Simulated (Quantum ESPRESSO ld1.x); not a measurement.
Input (ld1.x (Quantum ESPRESSO 7.5)):

```
 &input
    atom='Cf',
    iswitch=1,
    rel=1,
    dft='REVPBE',
    config='[Rn] 5f10 7s2',
    verbosity='high',
    prefix='ld1',
    max_out_wfc=37,
    file_charge='ld1.rho',
 /
```

It prints:

```
     Program LD1 v.7.5 starts

     --------------------------- All-electron run ----------------------------

     scalar relativistic calculation

     atomic number is 98.00
     dft =REVPBE   lsd =0 sic =0 latt =0  beta=0.20 tr2=1.0E-14
     Exchange-correlation= REVPBE
                           (   1   4   4   4   0   0   0)
     mesh =2149 r(mesh) =  99.38811 a.u. xmin = -8.00 dx = 0.00800
     1 Ry =  13.60569312 eV, c = 137.03599908

     n l     nl                  e(Ry)          e(Ha)          e(eV)
     1 0     1S 1( 2.00)   -9983.991471202   -4991.995735601-135839.1240998
     2 0     2S 1( 2.00)   -1913.307297437    -956.653648718 -26031.8719389
     2 1     2P 1( 6.00)   -1548.286098416    -774.143049208 -21065.5055216
     3 0     3S 1( 2.00)    -492.623948172    -246.311974086  -6702.4902639
     3 1     3P 1( 6.00)    -392.903259594    -196.451629797  -5345.7211771
     4 0     4S 1( 2.00)    -129.999387622     -64.999693811  -1768.7317742
     4 1     4P 1( 6.00)     -97.555600680     -48.777800340  -1327.3115653
     3 2     3D 1(10.00)    -315.447556508    -157.723778254  -4291.8826503
     5 0     5S 1( 2.00)     -29.577351405     -14.788675702   -402.4203666
     5 1     5P 1( 6.00)     -19.268148827      -9.634074414   -262.1565200
     4 2     4D 1(10.00)     -68.061599214     -34.030799607   -926.0252324
     6 0     6S 1( 2.00)      -4.135709173      -2.067854587    -56.2691899
     5 2     5D 1(10.00)      -9.291072825      -4.645536413   -126.4114856
     4 3     4F 1(14.00)     -37.855362478     -18.927681239   -515.0484449
     6 1     6P 1( 6.00)      -1.772485940      -0.886242970    -24.1158998
     5 3     5F 1(10.00)      -0.296861236      -0.148430618     -4.0390029
     7 0     7S 1( 2.00)      -0.286607695      -0.143303848     -3.8994963

     final scf error:  7.0E-15 reached in  39 iterations

     Etot =  -65892.765713 Ry,  -32946.382857 Ha, -896516.749323 eV

     Ekin =   80042.326605 Ry,   40021.163302 Ha, 1089031.332637 eV
     Encl = -169165.479142 Ry,  -84582.739571 Ha,-2301613.596212 eV
     Eh   =   24292.247125 Ry,   12146.123562 Ha,  330512.859649 eV
     Exc  =   -1061.860301 Ry,    -530.930151 Ha,  -14447.345397 eV

     normalization and overlap integrals

     s(1S/1S) =  1.000000  <r> =   0.0124  <r2> =    0.0002  r(max) =   0.0072
     s(1S/2S) = -0.063830
     s(1S/3S) = -0.027735
     s(1S/4S) = -0.014207
     s(1S/5S) = -0.007335
     s(1S/6S) = -0.003262
     s(1S/7S) = -0.000914
     s(2S/2S) =  1.000000  <r> =   0.0519  <r2> =    0.0032  r(max) =   0.0438
     s(2S/3S) = -0.018522
     s(2S/4S) = -0.009011
     s(2S/5S) = -0.004593
     s(2S/6S) = -0.002037
     s(2S/7S) = -0.000570
     s(2P/2P) =  1.000000  <r> =   0.0494  <r2> =    0.0030  r(max) =   0.0382
     s(2P/3P) = -0.013625
     s(2P/4P) = -0.006342
     s(2P/5P) = -0.003103
     s(2P/6P) = -0.001181
     s(3S/3S) =  1.000000  <r> =   0.1341  <r2> =    0.0206  r(max) =   0.1238
     s(3S/4S) = -0.006745
     s(3S/5S) = -0.003295
     s(3S/6S) = -0.001447
     s(3S/7S) = -0.000405
     s(3P/3P) =  1.000000  <r> =   0.1401  <r2> =    0.0228  r(max) =   0.1289
     s(3P/4P) = -0.005449
     s(3P/5P) = -0.002554
     s(3P/6P) = -0.000964
     s(4S/4S) =  1.000000  <r> =   0.2886  <r2> =    0.0939  r(max) =   0.2756
     s(4S/5S) = -0.002448
     s(4S/6S) = -0.001044
     s(4S/7S) = -0.000291
     s(4P/4P) =  1.000000  <r> =   0.3140  <r2> =    0.1119  r(max) =   0.2985
     s(4P/5P) = -0.001948
     s(4P/6P) = -0.000717
     s(3D/3D) =  1.000000  <r> =   0.1278  <r2> =    0.0191  r(max) =   0.1055
     s(3D/4D) = -0.004002
     s(3D/5D) = -0.001675
     s(5S/5S) =  1.000000  <r> =   0.5888  <r2> =    0.3874  r(max) =   0.5616
     s(5S/6S) = -0.000716
     s(5S/7S) = -0.000197
     s(5P/5P) =  1.000000  <r> =   0.6671  <r2> =    0.4994  r(max) =   0.6282
     s(5P/6P) = -0.000483
     s(4D/4D) =  1.000000  <r> =   0.3247  <r2> =    0.1211  r(max) =   0.3009
     s(4D/5D) = -0.001436
     s(6S/6S) =  1.000000  <r> =   1.3012  <r2> =    1.8940  r(max) =   1.1818
     s(6S/7S) = -0.000109
     s(5D/5D) =  1.000000  <r> =   0.7732  <r2> =    0.6789  r(max) =   0.7026
     s(4F/4F) =  1.000000  <r> =   0.3156  <r2> =    0.1158  r(max) =   0.2585
     s(4F/5F) = -0.000738
     s(6P/6P) =  1.000000  <r> =   1.6588  <r2> =    3.1128  r(max) =   1.4434
     s(5F/5F) =  1.000000  <r> =   1.2022  <r2> =    1.8349  r(max) =   0.8720
     s(7S/7S) =  1.000000  <r> =   3.9582  <r2> =   17.8930  r(max) =   3.2905

     ------------------------ End of All-electron run ------------------------
```

Run on one thread of a shared host, so times are rough (Intel(R) Xeon(R) Processor @ 2.60GHz): 0.86 s of CPU time, 0.91 s wall, 39 iterations on 2149 mesh points.
